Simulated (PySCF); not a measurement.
Al2(mu-OH)2(H)4 (Al₂H₆O₂), SMILES [OH][AlH2].[OH][AlH2] (of the two monomers; the molecule is their bridged dimer), neutral, multiplicity 1. Atoms are numbered in the order given.

```xyz
10

Al     0.0000     0.0000     1.4443
Al     0.0000     0.0000    -1.4443
O      0.0000     1.1915     0.0000
H      0.0000     2.1558     0.0000
H      1.3840     0.0000     2.2187
H     -1.3840     0.0000     2.2187
O      0.0000    -1.1915     0.0000
H      0.0000    -2.1558     0.0000
H      1.3840     0.0000    -2.2187
H     -1.3840     0.0000    -2.2187
```
Charge 0, spin multiplicity 1.

Geometry: TPSSh-D3(BJ)/def2-SVP. The geometry has at least one imaginary mode, so it is a saddle point at that level. The isomer is the one that the SMILES or the coordinates give; other isomers of the formula were not compared.

Level of theory: CAM-B3LYP/def2-TZVP (PySCF).

ESP charges are fitted to the potential on shells at 1.4 to 2.0 van der Waals radii. Atomic charges (e):

```json
[
 {"atom": "Al1", "Mulliken": "0.44", "ESP fit": "0.70", "meta-Löwdin": "0.71", "IAO": "…", "Löwdin": "-0.03"},
 {"atom": "Al2", "Mulliken": "0.44", "ESP fit": "0.70", "meta-Löwdin": "0.71", "IAO": "…", "Löwdin": "-0.03"},
 {"atom": "O3", "Mulliken": "-0.50", "ESP fit": "-0.63", "meta-Löwdin": "-0.72", "IAO": "…", "Löwdin": "0.08"},
 {"atom": "H4", "Mulliken": "0.33", "ESP fit": "0.46", "meta-Löwdin": "0.37", "IAO": "…", "Löwdin": "0.20"},
 {"atom": "H5", "Mulliken": "-0.14", "ESP fit": "-0.27", "meta-Löwdin": "-0.18", "IAO": "…", "Löwdin": "-0.12"},
 {"atom": "H6", "Mulliken": "-0.14", "ESP fit": "-0.27", "meta-Löwdin": "-0.18", "IAO": "…", "Löwdin": "-0.12"},
 {"atom": "O7", "Mulliken": "-0.50", "ESP fit": "-0.63", "meta-Löwdin": "-0.72", "IAO": "…", "Löwdin": "0.08"},
 {"atom": "H8", "Mulliken": "0.33", "ESP fit": "0.46", "meta-Löwdin": "0.37", "IAO": "…", "Löwdin": "0.20"},
 {"atom": "H9", "Mulliken": "-0.14", "ESP fit": "-0.27", "meta-Löwdin": "-0.18", "IAO": "…", "Löwdin": "-0.12"},
 {"atom": "H10", "Mulliken": "-0.14", "ESP fit": "-0.27", "meta-Löwdin": "-0.18", "IAO": "…", "Löwdin": "-0.12"}
]
```

### Question
What belongs in the gaps? (The exact figures need the calculation; the answer reports its results.)

### Answer

- Al1, IAO: 0.87
- Al2, IAO: 0.87
- O3, IAO: -0.78
- H4, IAO: 0.39
- H5, IAO: -0.24
- H6, IAO: -0.24
- O7, IAO: -0.78
- H8, IAO: 0.39
- H9, IAO: -0.24
- H10, IAO: -0.24
